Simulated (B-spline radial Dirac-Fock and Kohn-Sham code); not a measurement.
Es⁸⁷⁺: scattering cross sections and density moments

System: the Es⁸⁷⁺ ion, configuration [Ne] 3s2.

The run's input, task.json:

```json
{"items": [{
  "Z": 99,
  "q": 87,
  "cfg": [[1, 0, 2], [2, 0, 2], [2, 1, 6], [3, 0, 2]],
  "A": 252,
  "rrms": 5.8505,
  "do": ["scatter"],
  "s": [0.0, 0.05, 0.1, 0.15, 0.2, 0.25, 0.3, 0.35, 0.4, 0.45, 0.5, 0.6, 0.7, 0.8, 0.9, 1.0, 1.1, 1.2, 1.4, 1.6, 1.8, 2.0, 2.5, 3.0, 3.5, 4.0, 5.0, 6.0],
  "pz": [0, 0.1, 0.14, 0.21, 0.3, 0.43, 0.62, 0.9, 1.3, 1.9, 2.7, 3.9, 5.6, 8.0, 12.0, 17.0, 24.0, 35.0, 50.0, 72.0, 100.0],
  "hv_scatter": [2000, 5000, 10000, 17479.3, 50000, 100000, 200000, 1000000]
}]}
```

Run with: `python xray_run.py task.json out`

Calculated with a radial B-spline solver, using configuration-average Dirac-Fock orbitals.

| Item | Value |
| --- | --- |
| Sum of ⟨r⟩ | 0.6508 bohr |
| Sum of ⟨r²⟩ | 0.05753 bohr² |
| Sum of ⟨1/r⟩ | 556.81 per bohr |
| Langevin diamagnetic susceptibility | -0.0456 × 10⁻⁶ cm³/mol |
| Lamb shielding (α²/3)Σ⟨1/r⟩ | 9884 ppm |

Coherent scattering is the Thomson cross section weighted by f₀², without anomalous dispersion; incoherent scattering is Klein-Nishina weighted by S. The Lamb formula is the non-relativistic shielding expression. Electron correlation is left out. A dash stands where the photon energy is too low for the impulse approximation behind that column.

```tsv
hν (keV)	coherent (b)	incoherent (b)	incoherent per electron (b)
2	95.71	–	–
5	95.25	–	–
10	93.65	–	–
17.4793	89.56	–	–
50	62.63	–	–
100	34.03	2.473	0.206
200	13.21	3.128	0.261
1000	0.8692	2.355	0.196
```

Incoherent scattering overtakes coherent scattering between 200 and 1000 keV.
